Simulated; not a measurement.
A nudged elastic band was laid between two geometries of GeH$_{8}$SeSi$_{2}$ (12 atoms, charge 0, multiplicity 1).

The calculation used RKS PBE-D4/def2-SVP.

| Item | Value |
| --- | --- |
| movable images | 9 |
| climbing image | yes |
| spring | 5.0 eV/Å² |
| optimiser | quadratic models (default) |
| start path | through a guess of the saddle point |
| force threshold | 0.03 eV/Å |
| iteration limit | 35 |
| end points | relaxed |

Initial state:

```xyz
12
Properties=species:S:1:pos:R:3
Si -0.078 2.087 0.181
Si -0.329 0.109 1.432
Se 1.310 -1.426 0.889
Ge 0.400 -1.974 -1.243
H 1.275 2.683 0.463
H -1.143 3.090 0.541
H -0.181 1.788 -1.290
H -0.149 0.389 2.901
H -1.698 -0.488 1.216
H 0.466 -0.754 -2.199
H 1.278 -3.130 -1.781
H -1.074 -2.429 -1.077
```

Final state:

```xyz
12
Properties=species:S:1:pos:R:3
Si -0.442 2.099 0.058
Si -0.741 0.071 1.212
Se -1.314 -1.584 -0.298
Ge 0.932 -1.960 -0.999
H 0.611 1.926 -1.002
H -0.021 3.215 0.979
H -1.742 2.473 -0.602
H 0.505 -0.325 1.966
H -1.884 0.173 2.186
H 1.731 -2.644 0.141
H 0.838 -2.886 -2.236
H 1.604 -0.613 -1.373
```

Which bonds break or form, and what moves?

No bond is made or broken. The dihedral Si1–Si2–Se3–Ge4 goes from -73 to 81°.

Give the energies along the band, and the barrier.

It converged. The highest image is number 4 of 0 to 10, 0.067 eV above the ends, which have the same energy within 2 meV. A vibrational analysis at the climbing image gives one clearly imaginary mode, 71i cm⁻¹: a first-order saddle point.

```
image  path coordinate (Å)  energy (eV)  dihedral Si1–Si2–Se3–Ge4 (°)
    0                 0.00        0.000                           -73
    1                 0.96        0.000                           -64
    2                 1.93        0.010                           -47
    3                 2.89        0.041                           -25
    4                 3.85        0.067                            -3
    5                 4.63        0.050                            17
    6                 5.42        0.022                            37
    7                 6.20        0.007                            54
    8                 6.99        0.004                            67
    9                 7.77        0.001                            76
   10                 8.55        0.000                            81
```

What is the geometry of the highest image?


```xyz
12
Properties=species:S:1:pos:R:3:forces:R:3
Si -0.407 1.727 0.000 0.00 0.00 0.00
Si -0.451 0.055 1.659 0.00 0.00 0.00
Se 0.303 -2.039 1.023 0.00 0.00 0.00
Ge 0.754 -1.671 -1.284 0.00 0.00 0.00
H 0.977 1.899 -0.564 0.00 0.00 0.00
H -0.836 3.020 0.644 0.00 0.00 0.00
H -1.356 1.405 -1.121 0.00 0.00 0.00
H 0.391 0.515 2.821 0.00 0.00 0.00
H -1.866 -0.078 2.161 0.00 0.00 0.00
H 1.915 -0.660 -1.470 0.00 0.00 0.00
H 1.165 -3.067 -1.812 0.00 0.00 0.00
H -0.511 -1.162 -2.023 0.00 0.00 0.00
```

What are the harmonic wavenumbers there?

71i, 36, 87, 120, 158, 275, 329, 335, 443, 488, 520, 524, 545, 657, 719, 798, 833, 835, 851, 895, 901, 910, 2074, 2087, 2102, 2136, 2144, 2154, 2170, 2177 cm⁻¹.

The run took 7 min on 2 threads of Arm Neoverse V2, on a shared host, peak memory 0.22 GiB.
